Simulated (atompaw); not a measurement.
# What one change does to a pseudopotential (californium, PAW (atompaw))

```
Element                 : Cf
Generator               : atompaw 4.2.0.5
Type                    : PAW
Functional              : PBE
Relativity              : scalar-relativistic
Frozen core             : [Xe] 4f14 5d10
Valence charge          : 20
Reference configuration : 5f10 6s2 6p6 6d0 7s1.5 7p0 (charge +0.5)
Partial waves           : 6s (bound): rc 1.85 bohr; 7s (bound): rc 3.00 bohr; 6p (bound): rc 3.00 bohr; 7p (bound, empty): rc 3.00 bohr; 6d (bound, empty): rc 3.00 bohr; 6d channel at 1.55 Ry: rc 3.00 bohr; 5f (bound): rc 1.40 bohr; 5f channel at 0.25 Ry: rc 1.40 bohr
Local potential         : ultrasoft scheme with l = 4 at -0.5 Ry, radius 2.40 bohr
Core correction         : smooth core density matched at 1.65 bohr
Augmentation charge     : sinc compensation charge, radius 2.85 bohr; PAW radius 3.00 bohr; waves and projectors: modrrkj vanderbiltortho
```

Change: all radii scaled by about 1.16 (s 2.14, p 3.48, d 3.48, f 1.62 bohr); local potential ultrasoft scheme with l = 4 at -0.5 Ry, radius 2.78 bohr; augmentation sinc compensation charge, radius 3.30 bohr; PAW radius 3.48 bohr; waves and projectors: modrrkj vanderbiltortho; core correction smooth core density matched at 1.92 bohr.

Cutoffs: the cutoffs (Ry, on a coarse ladder) from which the occupation-weighted sum of valence levels, in a spherical-Bessel basis at the reference potential, stays within 10 and 1 mRy of its value at 400 Ry; they do not see the model core or the augmentation charge, which bear on the density cutoff.

**Question.** What does the change do?

**Answer.** The potential gets softer (70 Ry and 160 Ry → 50 Ry and 110 Ry); the bound ghost in p disappears. A larger radius leaves more room for a smooth pseudo-wave, so fewer plane waves are needed.

| quantity | base | changed |
| --- | --- | --- |
| cutoff, loose | 70 Ry | 50 Ry |
| cutoff, tight | 160 Ry | 110 Ry |
| loose cutoff by channel (10 mRy a level) | s 10 Ry, p 6 Ry, f 55 Ry | s 10 Ry, p 6 Ry, f 40 Ry |
| bound ghosts | p | none |
| lowest overlap eigenvalue by channel | s 0.32, p 1.00, d 1.00, f 0.01 | s 0.72, p 1.00, d 1.00, f 0.03 |

 A true bound ghost makes a file unfit for plane-wave use even where its test errors are small: the radial tests pick states by their node count and pass the ghost by. The cutoffs see the waves, projectors and local potential, not the compensation charge or the core.

Of two timed runs behind this, the shorter took 14 s of wall time and the longer 16 s, on one thread (processor not recorded).
